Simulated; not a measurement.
MoO2(NMe2)2 (C₄H₁₂MoN₂O₂). Total charge 0; singlet. Geometry PBE-D4/def2-SVP, basis def2-TZVP.

```json
{"run": "A", "HOMO (eV)": "-8.67", "LUMO (eV)": "0.43"}
{"run": "B", "HOMO (eV)": "-6.15", "LUMO (eV)": "-2.04"}
{"run": "C", "HOMO (eV)": "-5.58", "LUMO (eV)": "-2.41"}
{"run": "D", "HOMO (eV)": "-5.35", "LUMO (eV)": "-2.46"}
{"run": "E", "HOMO (eV)": "-6.54", "LUMO (eV)": "-1.66"}
```

In the def2 sets Mo takes a core potential; there is no spin–orbit coupling. HSE06 is defined as in plane-wave codes, on full-range PBE exchange.

Problem. The runs used HSE06, PBE, PBE0, r2SCAN, ωB97M-V. Estimate which is which.

Solution. A ωB97M-V (range-separated); B HSE06 (range-separated); C r2SCAN (0 % exact exchange); D PBE (0 % exact exchange); E PBE0 (25 % exact exchange). Exact exchange lowers occupied and raises empty levels; among semilocal functionals meta-GGAs tend to open the gap a little, and such runs are hard to tell apart. The gap grows from 2.89 eV (PBE) to 9.10 eV (ωB97M-V).

Time and hardware: 5 timed runs behind this (inputs of 21 atoms) took 11 to 21 s of wall time each (median 13 s), on one NVIDIA H100 GPU, with 2 threads of AMD EPYC 7R13. The hosts and some GPUs were shared with other jobs. The program was a development build.
